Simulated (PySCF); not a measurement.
**Ionisation energy of Np⁵⁶⁺ by level of theory**

Np⁵⁶⁺ [Kr] 4d1 [4d3/2^1, M_J = 3/2] → Np⁵⁷⁺ [Kr], as a difference of total energies. Calculation: PySCF 2.14, in an even-tempered Gaussian basis (16 s from 9.2 bohr⁻², ratio 2.8; 14 p from 12 bohr⁻², ratio 2.8; 9 d from 12 bohr⁻², ratio 2.8; 3 f from 43 bohr⁻², ratio 3); the two-component X2C-1e Hamiltonian. Correlated levels: [Ar] 3d10 frozen; the 90 highest virtual spinors dropped. "Screened" scales the spin-orbit matrix elements by Boettger's factors to mimic the two-electron term; Breit and QED terms are absent.

| method | ionisation energy (eV) |
| --- | --- |
| GHF (spin-free) | 3375.2 |
| GMP2 (spin-free) | 3374.9 |
| GHF (screened spin-orbit) | 3413.4 |
| GMP2 (screened spin-orbit) | 3413.3 |

Breit and QED terms and the two-electron picture change are absent.

The spin-free rows lack the spin-orbit shift.

For comparison: 3413 ± 5 eV (theoretical estimate listed by NIST; NIST Atomic Spectra Database, ionization energies).
